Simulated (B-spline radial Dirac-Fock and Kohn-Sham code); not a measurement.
## X-ray scattering factor of Pa⁵⁵⁺

System: the Pa⁵⁵⁺ ion, configuration [Ar] 3d10 4s2 4p6.

Input file task.json (cfg lists n, l and occupation; rrms is the nuclear radius in fm):

```json
{"items": [{
  "Z": 91,
  "q": 55,
  "cfg": [[1, 0, 2], [2, 0, 2], [2, 1, 6], [3, 0, 2], [3, 1, 6], [3, 2, 10], [4, 0, 2], [4, 1, 6]],
  "A": 231,
  "rrms": 5.6995,
  "do": ["scatter"],
  "s": [0.0, 0.09, 0.11, 0.13, 0.15, 0.18, 0.22, 0.26, 0.31, 0.36, 0.43, 0.52, 0.62, 0.74, 0.88, 1.05, 1.25, 1.49, 1.77, 2.11, 2.52, 3.0, 3.57],
  "pz": [0, 0.1, 0.14, 0.19, 0.26, 0.35, 0.48, 0.66, 0.91, 1.2, 1.7, 2.3, 3.2, 4.4, 6.0, 8.3, 11.0, 16.0, 21.0, 29.0, 40.0],
  "hv_scatter": [2000, 5000, 10000, 30000, 50000, 100000, 200000, 500000]
}]}
```

Run with: `python xray_run.py task.json out`

The computed values come from an atomic code on a B-spline grid: relativistic Hartree-Fock (Dirac-Fock) wave functions, averaged over the configuration. f₀ is the Fourier transform of the spherical electron density, S the Waller-Hartree incoherent function, and s = sin θ/λ. The electron scattering factor follows from the Mott-Bethe formula f_e = 0.023934 Å⁻¹·(Z − f₀)/s².

| s (Å⁻¹) | f₀ | S | f_e (Å) |
| --- | --- | --- | --- |
| 0 | 36.000 | 0.000 | – |
| 0.09 | 35.923 | 0.077 | 162.743 |
| 0.11 | 35.885 | 0.115 | 109.019 |
| 0.13 | 35.839 | 0.160 | 78.120 |
| 0.15 | 35.786 | 0.213 | 58.733 |
| 0.18 | 35.693 | 0.305 | 40.856 |
| 0.22 | 35.542 | 0.452 | 27.424 |
| 0.26 | 35.364 | 0.626 | 19.698 |
| 0.31 | 35.102 | 0.878 | 13.922 |
| 0.36 | 34.798 | 1.167 | 10.379 |
| 0.43 | 34.308 | 1.625 | 7.338 |
| 0.52 | 33.575 | 2.293 | 5.083 |
| 0.62 | 32.642 | 3.113 | 3.634 |
| 0.74 | 31.391 | 4.168 | 2.605 |
| 0.88 | 29.803 | 5.444 | 1.891 |
| 1.05 | 27.777 | 6.998 | 1.372 |
| 1.25 | 25.388 | 8.770 | 1.005 |
| 1.49 | 22.686 | 10.772 | 0.736 |
| 1.77 | 19.915 | 12.900 | 0.543 |
| 2.11 | 17.159 | 15.143 | 0.397 |
| 2.52 | 14.557 | 17.368 | 0.288 |
| 3 | 12.136 | 19.518 | 0.210 |
| 3.57 | 9.794 | 21.734 | 0.152 |

f₀ starts at the number of electrons, 36, and has fallen to half at s ≈ 2.01 Å⁻¹. The sum of ⟨r²⟩ over the electrons is 1.298 bohr². For an ion f_e diverges as s goes to zero, because of the net charge.
